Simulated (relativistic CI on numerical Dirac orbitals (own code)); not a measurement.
# Bh XV: computed level list

Calculated at this level of theory: Dirac-Coulomb-Breit CI, orbitals from a KLI potential per configuration, QED by a radiative potential, unscaled Slater integrals (own radial code, finite nucleus).

CI space (outside the closed core [Xe] 4f14 5d10 6p6): 5f7.6s2, 5f9, 5f8.6s, 5f6.6s2.7s, 5f5.6s2.7s2, 5f7.7s2. Levels of other configurations are missing.

The lowest level is 5f7.6s2 8S°_7/2, with 38 % of that term; Hund's rules for 5f7.6s2 give 8S° with J = 7/2, in agreement.

| No. | Configuration | Term | J | E (cm⁻¹) | % | Next component (%) |
| --- | --- | --- | --- | --- | --- | --- |
| 1 | 5f7.6s2 | 8S° | 7/2 | 0.0 | 38 | 31 6P° |
| 2 | 5f7.6s2 | 8S° | 7/2 | 26403.4 | 23 | 17 4H° |
| 3 | 5f7.6s2 | 6D° | 5/2 | 44585.6 | 24 | 23 6P° |
| 4 | 5f7.6s2 | 4H° | 9/2 | 47113.7 | 23 | 20 6I° |
| 5 | 5f7.6s2 | 6I° | 7/2 | 50181.9 | 22 | 21 4H° |
| 6 | 5f7.6s2 | 4K° | 17/2 | 53454.5 | 33 | 30 6I° |
| 7 | 5f7.6s2 | 6P° | 3/2 | 54956.4 | 38 | 23 6D° |
| 8 | 5f7.6s2 | 6I° | 11/2 | 57083.4 | 32 | 20 4H° |
| 9 | 5f7.6s2 | 6I° | 13/2 | 60257.1 | 32 | 19 4H° |
| 10 | 5f7.6s2 | 6I° | 9/2 | 62801.6 | 18 | 17 6F° |
| 11 | 5f7.6s2 | 6I° | 15/2 | 64203.3 | 45 | 23 4K° |
| 12 | 5f7.6s2 | 4D° | 7/2 | 66447.5 | 26 | 16 2F° |
| 13 | 5f7.6s2 | 6D° | 5/2 | 70337.2 | 20 | 20 4G° |
| 14 | 5f7.6s2 | 6G° | 11/2 | 73459.9 | 28 | 17 4H° |
| 15 | 5f7.6s2 | 6D° | 9/2 | 76613.7 | 23 | 21 4F° |
| 16 | 5f7.6s2 | 6I° | 7/2 | 78675.1 | 18 | 18 6D° |
| 17 | 5f7.6s2 | 4D° | 3/2 | 79132.3 | 27 | 25 4F° |
| 18 | 5f7.6s2 | 6H° | 13/2 | 79908.2 | 22 | 19 4H° |
| 19 | 5f7.6s2 | 6I° | 17/2 | 80751.0 | 33 | 26 4N° |
| 20 | 5f7.6s2 | 6P° | 5/2 | 80823.4 | 37 | 19 4D° |
| 21 | 5f7.6s2 | 6I° | 11/2 | 83079.1 | 31 | 21 4G° |
| 22 | 5f7.6s2 | 6D° | 1/2 | 83923.5 | 71 | 14 4D° |
| 23 | 5f7.6s2 | 4F° | 7/2 | 84995.7 | 20 | 19 4G° |
| 24 | 5f7.6s2 | 6D° | 3/2 | 85309.6 | 28 | 23 6P° |
| 25 | 5f7.6s2 | 6I° | 13/2 | 86355.2 | 35 | 16 4H° |
| 26 | 5f7.6s2 | 4D° | 1/2 | 88144.5 | 46 | 38 6F° |
| 27 | 5f7.6s2 | 6I° | 15/2 | 91210.4 | 25 | 21 4I° |
| 28 | 5f7.6s2 | 4G° | 9/2 | 91332.3 | 22 | 14 6H° |
| 29 | 5f7.6s2 | 4G° | 9/2 | 93803.9 | 20 | 13 6G° |
| 30 | 5f7.6s2 | 4N° | 19/2 | 94057.1 | 38 | 25 2M° |
| 31 | 5f7.6s2 | 4L° | 13/2 | 95547.4 | 28 | 26 4H° |
| 32 | 5f7.6s2 | 4N° | 23/2 | 95857.7 | 45 | 36 2O° |
| 33 | 5f7.6s2 | 6G° | 7/2 | 95980.8 | 32 | 13 4D° |
| 34 | 5f7.6s2 | 6G° | 5/2 | 97093.4 | 25 | 23 4G° |
| 35 | 5f7.6s2 | 4K° | 11/2 | 97918.5 | 28 | 20 2I° |
| 36 | 5f7.6s2 | 4L° | 15/2 | 100359.7 | 43 | 11 4M° |
| 37 | 5f7.6s2 | 6H° | 5/2 | 101270.2 | 19 | 18 6D° |
| 38 | 5f7.6s2 | 4N° | 21/2 | 101306.8 | 48 | 18 4M° |
| 39 | 5f7.6s2 | 2P° | 3/2 | 101356.7 | 24 | 17 6P° |
| 40 | 5f7.6s2 | 4H° | 11/2 | 102128.7 | 33 | 20 4I° |
| 41 | 5f7.6s2 | 6G° | 9/2 | 103328.8 | 22 | 20 4H° |
| 42 | 5f7.6s2 | 2G° | 7/2 | 103577.7 | 17 | 17 6P° |
| 43 | 5f7.6s2 | 6F° | 5/2 | 105208.4 | 23 | 19 4F° |
| 44 | 5f7.6s2 | 6F° | 3/2 | 106546.5 | 39 | 22 6G° |
| 45 | 5f7.6s2 | 2I° | 11/2 | 107048.2 | 22 | 21 6G° |
| 46 | 5f7.6s2 | 4G° | 7/2 | 107326.0 | 27 | 18 4H° |
| 47 | 5f7.6s2 | 6H° | 15/2 | 108807.4 | 27 | 22 2K° |
| 48 | 5f7.6s2 | 4L° | 17/2 | 109717.8 | 33 | 19 4N° |
| 49 | 5f7.6s2 | 4K° | 15/2 | 109855.5 | 33 | 32 4I° |
| 50 | 5f7.6s2 | 4I° | 13/2 | 109944.5 | 22 | 17 4H° |
| 51 | 5f7.6s2 | 2H° | 9/2 | 110845.3 | 22 | 17 4I° |
| 52 | 5f7.6s2 | 6G° | 7/2 | 111774.8 | 21 | 19 4G° |
| 53 | 5f7.6s2 | 4G° | 9/2 | 112405.7 | 18 | 16 4H° |
| 54 | 5f7.6s2 | 4H° | 11/2 | 112499.6 | 28 | 15 6H° |
| 55 | 5f7.6s2 | 4L° | 19/2 | 113205.7 | 31 | 24 2M° |
| 56 | 5f7.6s2 | 4I° | 13/2 | 113454.1 | 35 | 24 2I° |
| 57 | 5f7.6s2 | 4D° | 3/2 | 114074.7 | 51 | 18 4F° |
| 58 | 5f7.6s2 | 4G° | 9/2 | 114299.1 | 32 | 24 4H° |
| 59 | 5f7.6s2 | 4D° | 1/2 | 114362.8 | 79 | 16 2P° |
| 60 | 5f7.6s2 | 4L° | 17/2 | 114431.2 | 27 | 22 4M° |
| 61 | 5f7.6s2 | 4H° | 13/2 | 114499.8 | 17 | 17 2I° |
| 62 | 5f7.6s2 | 4H° | 7/2 | 116101.9 | 21 | 19 4G° |
| 63 | 5f7.6s2 | 4G° | 5/2 | 117301.0 | 33 | 29 2F° |
| 64 | 5f7.6s2 | 4G° | 11/2 | 118461.6 | 29 | 14 6I° |
| 65 | 5f7.6s2 | 4G° | 5/2 | 120138.5 | 27 | 20 6P° |
| 66 | 5f7.6s2 | 4K° | 11/2 | 121046.0 | 18 | 15 4H° |
| 67 | 5f7.6s2 | 4G° | 7/2 | 121385.6 | 31 | 23 2G° |
| 68 | 5f7.6s2 | 2L° | 17/2 | 121847.5 | 28 | 23 4L° |
| 69 | 5f7.6s2 | 4D° | 5/2 | 122154.9 | 41 | 23 4P° |
| 70 | 5f7.6s2 | 4L° | 19/2 | 122672.7 | 44 | 27 4N° |

Energies count from the lowest computed level; ° marks odd parity.

The mean weight of the leading LS term, summed over parents, in these 70 levels is 30 %, and that of the leading jj configuration (from the same eigenvectors) 67 %, so jj coupling describes them better and the LS labels are nominal.

At this charge energies of transitions that change n are usually good to better than 1 %, and those within a shell (Δn = 0) to a few per cent. Terms inside the open d or f shell come out 10 to 20 % too wide with unscaled integrals. Levels and lines within the n = 5 or 6 shells can be off by up to 10 % or somewhat more, and those that change n by about 2 %, since core polarisation is missing.

LS names give the leading component of a level, which can be under half, so a name can repeat, a term be missing and a line seem to break the LS rules.

The calculation behind this took 0.94 s (wall time) on one thread (processor not recorded).
